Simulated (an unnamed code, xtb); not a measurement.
# Two isomers of CH10GeSi2

We compare a, `[CH3][GeH]([SiH3])[SiH3]`, a singlet, with b, `C[Si@@H]([SiH3])[GeH3]`, a singlet. Both are isolated molecules in the gas phase, relaxed with PBE0-D3(BJ)/def2-SVP.

Runs give these differences E(b) − E(a): GFN2-xTB +59.91 kJ/mol; HF/STO-3G +1.42 kJ/mol (at GFN2-xTB geometries); r2SCAN-D4/def2-SVP +2.45 kJ/mol (at GFN2-xTB geometries).

Task: Estimate E(b) − E(a) at the level CCSD(T)/def2-SVP + ΔMP2/def2-TZVPP.

Result: Not settled: CCSD(T)/def2-SVP + ΔMP2/def2-TZVPP gives E(b) − E(a) = +6.93 kJ/mol, but this leans on the basis-set step: CCSD(T) alone gives +1.55 kJ/mol.

The same difference at several levels:

| level | geometry | E(b) − E(a) (kJ/mol) | departure from the last row (kJ/mol) | job, with rough time for the two |
| --- | --- | --- | --- | --- |
| GFN2-xTB | GFN2-xTB | +59.91 | +52.98 | optimisation |
| HF/STO-3G | GFN2-xTB | +1.42 | −5.51 | single point, 0.56 s |
| r2SCAN-D4/def2-SVP | GFN2-xTB | +2.45 | −4.49 | single point, 6.9 s |
| PBE0-D3(BJ)/def2-SVP | PBE0-D3(BJ)/def2-SVP | −2.84 | −9.77 | optimisation, 53 s |
| HF/def2-SVP | PBE0-D3(BJ)/def2-SVP | +2.45 | −4.48 | part of the CCSD(T) run |
| MP2/def2-SVP | PBE0-D3(BJ)/def2-SVP | +3.52 | −3.41 | part of the CCSD(T) run |
| CCSD(T)/def2-SVP | PBE0-D3(BJ)/def2-SVP | +1.55 | −5.38 | single point |
| CCSD(T)/def2-SVP + ΔMP2/def2-TZVPP | PBE0-D3(BJ)/def2-SVP | +6.93 |  | single point, 71 s |

As drawn, b has 1 C–Si, 1 Si–Si, 2 Ge–H in place of 1 C–Ge, 1 Ge–Si, 2 Si–H.

PBE0-D3(BJ)/def2-SVP puts the two in the other order. HF/STO-3G, CCSD(T)/def2-SVP find them nearly level. The largest departure from CCSD(T)/def2-SVP + ΔMP2/def2-TZVPP is that of GFN2-xTB, 52.98 kJ/mol. The last row adds to CCSD(T) the change of the MP2 difference between the two basis sets, here +5.38 kJ/mol.

With thermal terms from frequencies at re-optimised GFN2-xTB minima (ideal gas, soft modes damped towards free rotors, one conformer each, 298.15 K, 1 atm): on the last row, ΔE + ΔZPE = +6.56, ΔH = +6.61, ΔG = +5.09 kJ/mol.

The correlated steps freeze 20 core orbitals; the filled d shell of Ge is correlated, in a basis made for valence electrons. Mirror images aren't counted in ΔG. Run with the unnamed code, xtb 6.7.1; the last row on 2 threads of Arm Neoverse V2 on a shared host.
